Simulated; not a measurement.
The gradient vanishes at this geometry of C2H7FSi, reached from a start meant as C2H7FSi (point group C1).

```xyz
11

C     -1.4136    -0.7086    -0.0175
C      1.5622     0.1134     0.1228
Si    -0.2223     0.7268    -0.0593
F      1.8572    -0.8089    -0.8809
H     -1.3605    -1.2333     0.9392
H     -2.4416    -0.3704    -0.1639
H     -1.1719    -1.4202    -0.8102
H     -0.3426     1.4762    -1.3387
H     -0.4669     1.6704     1.0686
H      1.7172    -0.3803     1.0887
H      2.2827     0.9348     0.0511
```
Charge 0, spin multiplicity 1.

Question: Minimum or saddle, according to PBE0-D3(BJ)/def2-TZVP, restricted?

Answer: Minimum. Vibrational wavenumbers (cm⁻¹): 86, 140, 180, 280, 482, 594, 630, 691, 766, 848, 883, 909, 944, 1056, 1246, 1278, 1315, 1449, 1452, 1463, 2206, 2222, 3040, 3055, 3093, 3140, 3144. The finite-difference Hessian keeps the D3 coordination weights fixed. Another start of this set ends 188.0 kJ/mol lower at this level (the intended structure, SMILES CC[SiH2]F; C1).
